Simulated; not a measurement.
Computed order of ionisation of moscovium. At each step one electron was removed from each of the four highest sub-shells of the ion before, moves of one valence electron (up to charge 6) and the configuration listed by NIST were tried, and the lowest configuration was kept. All-electron calculation, scalar-relativistic Kohn-Sham, PBE, spin-polarised, spherical densities, finite nucleus; Fermi nuclear charge, rms radius of each element as measured or else 0.836 A^(1/3) + 0.57 fm. Program: a radial shooting solver on a logarithmic mesh with Libxc functionals. Open shells are filled with parallel spins first.

species  lowest configuration found  margin to the next tried (eV)  IE (eV)
Mc           [Rn] 5f14 6d10 7s2 7p3                         14.704    7.922
Mc+          [Rn] 5f14 6d10 7s2 7p2                         13.806   14.680
Mc2+         [Rn] 5f14 6d10 7s2 7p1                         15.194   21.986
Mc3+             [Rn] 5f14 6d10 7s2                         16.835   48.407
Mc4+             [Rn] 5f14 6d10 7s1                          5.861   60.158
Mc5+                 [Rn] 5f14 6d10                          6.328   79.716
Mc6+                  [Rn] 5f14 6d9                          7.579   94.701
Mc7+                  [Rn] 5f14 6d8                         68.102   110.13
Mc8+                  [Rn] 5f14 6d7                         69.459   125.94
Mc9+                  [Rn] 5f14 6d6                         70.866   142.09
Mc10+                 [Rn] 5f14 6d5                         72.311   163.79
Mc11+                 [Rn] 5f14 6d4                         68.544   181.20
Mc12+                 [Rn] 5f14 6d3                         70.601   198.91
Mc13+                 [Rn] 5f14 6d2                         72.783   216.88

Open shells are spherical and high-spin; term and fine-structure splittings are not resolved. Spin-orbit splitting is averaged out at the scalar-relativistic level.

Time and hardware: 15 timed runs behind this took 0.27 to 2.7 s of wall time each (median 0.29 s), on one thread (processor not recorded).
